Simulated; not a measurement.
Problem. The table gives one normalised radial function P(r) = r R(r) of Pa2+ in [Rn] 5f2 7p1 (r in bohr). Calculated with a radial shooting solver on a logarithmic mesh with Libxc functionals: scalar-relativistic Kohn-Sham, SCAN, spin-polarised, spherical densities, finite nucleus; open shells are filled with parallel spins first (spin-orbit coupling, left out, can overturn this in heavy ions); meta-GGA in the generalised Kohn-Sham scheme; Fermi nuclear charge, rms radius 5.6995 fm.

r            P
0.0005521   0.0000
0.0008922   0.0000
0.001442    0.0000
0.002349    0.0000
0.003796    0.0000
0.006135    0.0000
0.009914    0.0001
0.01615     0.0006
0.0261      0.0030
0.04218     0.0142
0.06817     0.0563
0.111       0.1745
0.1795      0.3563
0.29        0.3754
0.4687     -0.0547
0.7635     -0.6766
1.234      -0.8480
1.994      -0.5612
3.223      -0.2102
5.25       -0.0378
8.484      -0.0019
13.71      0.0000

Which n and l does it have? It may be an empty orbital.

Solution. n = 5, l = 3: the number of nodes gives n - l - 1 = 1, the rise at small r (about r^(l+1), flatter next to the nucleus through relativity) gives l, and the extent must fit the shell. The curve is that of 5f up; the table hardly tells the two spins apart. 5f up: eigenvalue -18.152 eV, 1 radial node at r = 0.449 bohr, <r> = 1.50 bohr, 90 % of the charge inside 2.42 bohr.

The calculation behind this took 0.26 s (wall time) on one thread (processor not recorded).
